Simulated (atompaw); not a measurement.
Sn (Z = 50): PAW (atompaw) pseudisation with PBEsol, scalar-relativistic reference atom.

```json
{"Element": "Sn", "Generator": "atompaw 4.2.0.5", "Type": "PAW", "Functional": "PBEsol", "Relativity": "scalar-relativistic", "Frozen core": "[Kr] 4d10", "Valence charge": "4", "Reference configuration": "5s2 5p0 (charge +2)", "Partial waves": "5s (bound): rc 1.60 bohr; 5s channel at 0.05 Ry: rc 2.45 bohr; 5p (bound, empty): rc 2.45 bohr; 5p channel at 0.4 Ry: rc 2.45 bohr", "Local potential": "ultrasoft scheme with l = 2 at 0 Ry, radius 2.40 bohr", "Core correction": "smooth core density matched at 2.30 bohr", "Augmentation charge": "sinc compensation charge, radius 2.25 bohr; PAW radius 2.45 bohr; waves and projectors: custom polynom gramschmidtortho"}
```

All-electron outer shells of the reference configuration (PBEsol, scalar-relativistic, ld1.x):

```json
{"shell": "5s", "level (eV)": "-26.16", "outermost node (bohr)": "0.98", "outermost maximum (bohr)": "1.94"}
{"shell": "5p", "level (eV)": "-17.79", "outermost node (bohr)": "1.08", "outermost maximum (bohr)": "2.31"}
```

What the tests gave:

```json
{
 "Cutoffs needed": "18 Ry and 40 Ry (the cutoffs (Ry, on a coarse ladder) from which the occupation-weighted sum of valence levels, in a spherical-Bessel basis at the reference potential, stays within 10 and 1 mRy of its value at 400 Ry)",
 "Ghost test": "no extra level below or beside the all-electron valence levels (s, p, d, f tested) (spherical-Bessel basis up to 400 Ry, 20 bohr box)",
 "Lowest eigenvalue of the overlap operator": "0.03 (s channel)",
 "Overlap eigenvalues printed by atompaw (projector basis)": "0.00128, 0.0928, 2.22, 3.13",
 "Share of each valence orbital outside the PAW sphere": "5s 33 %, 5p 54 %"
}
```

Generation and tests took about 2.5 s on one core of a shared server CPU.
